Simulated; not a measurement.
The numbers below are computed, except where a source is named.
All-electron atom: Hg3+ in [Kr] 4d10 4f14 5s2 5p5.75 5d9 6s0.25 (fractional occupations, a model configuration). Code: a radial shooting solver on a logarithmic mesh with Libxc functionals. Model: scalar-relativistic Kohn-Sham, PBE, spin-polarised, spherical densities, finite nucleus; open shells are filled with parallel spins first (spin-orbit coupling, left out, can overturn this in heavy ions); Fermi nuclear charge, rms radius 5.4648 fm.

Normalised radial functions P(r) = r R(r), r in bohr:

r,6s down
0.001554,0.0452
0.002106,0.0549
0.002854,0.0652
0.003867,0.0751
0.005199,0.0826
0.007047,0.0852
0.00955,0.0783
0.01294,0.0569
0.01754,0.0173
0.02358,-0.0373
0.03196,-0.0969
0.04332,-0.1311
0.05871,-0.1013
0.07893,0.0052
0.107,0.1427
0.145,0.1792
0.1965,0.0186
0.2663,-0.2177
0.358,-0.2300
0.4852,0.0841
0.6576,0.3919
0.8912,0.2748
1.198,-0.2216
1.624,-0.6923
2.201,-0.7731
2.983,-0.5071
4.042,-0.1928
5.435,-0.0396
7.365,-0.0034

6s down (empty): eigenvalue -34.243 eV, 5 radial nodes at r = 0.0194, 0.0780, 0.201, 0.454, 1.06 bohr, <r> = 2.22 bohr, 90 % of the charge inside 3.18 bohr.

Cost: the run behind this took 0.3 s of wall time on one thread (processor not recorded).
